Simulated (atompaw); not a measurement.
Scattering properties, PAW (atompaw) potential for Te (Z = 52)

Te, PAW, made with atompaw 4.2.0.5 (PBE, scalar-relativistic). Core [Kr] 4d10, reference 5s1.5 5p4.5. Waves: 5s (bound): rc 1.60 bohr; 5s channel at -0.7 Ry: rc 1.60 bohr; 5p (bound): rc 2.15 bohr; 5p channel at 1.6 Ry: rc 2.15 bohr. Local part: bessel scheme, radius 1.60 bohr. Core correction: smooth core density matched at 1.10 bohr. Augmentation charge: sinc compensation charge, radius 1.65 bohr; PAW radius 2.15 bohr; waves and projectors: custom polynom2 7 10 vanderbiltortho.

The phase is arctan(r·u′/u) with u = r·R(r), unwrapped; energies in Ry, scanned from -3 to 5 Ry. A pole is an energy at which the radial function vanishes at the test radius. The pseudo phase is shifted by a multiple of π to meet the all-electron one at the reference energy, and phase errors are pseudo minus all-electron; the curves can meet again beyond the range given. Levels narrower than the energy grid can be missing from the lists of poles.

```
channel  radius (bohr)  reference energy (Ry)  poles, all-electron  poles, pseudo  unbroken range about the reference energy with phases within 0.05 rad  phase error 1 Ry above the reference energy (rad)
      s           2.16                  -1.14                 1.32           1.32                                                        the whole range                                             +0.000
      p           2.16                  -0.46                 3.04           3.03                                                        the whole range                                             -0.000
```

Note: ghost states, extra bound levels that the all-electron valence spectrum of the same l lacks: s at -295.3 eV, d at -0.69 eV. A true bound ghost makes a file unfit for plane-wave use.

Phases in the p channel:

```tsv
E (Ry)	all-electron	pseudo
-3.00	1.224	1.223
-2.52	1.172	1.171
-2.04	1.095	1.094
-1.56	0.966	0.966
-1.08	0.723	0.723
-0.60	0.214	0.214
-0.12	-0.535	-0.535
0.36	-1.019	-1.019
0.84	-1.251	-1.251
1.32	-1.376	-1.376
1.80	-1.454	-1.454
2.28	-1.509	-1.509
2.76	-1.550	-1.551
3.24	-1.584	-1.585
3.72	-1.614	-1.616
4.20	-1.642	-1.646
4.68	-1.669	-1.677
```

The atompaw run behind this took 4 s (wall time) on one thread (processor not recorded).
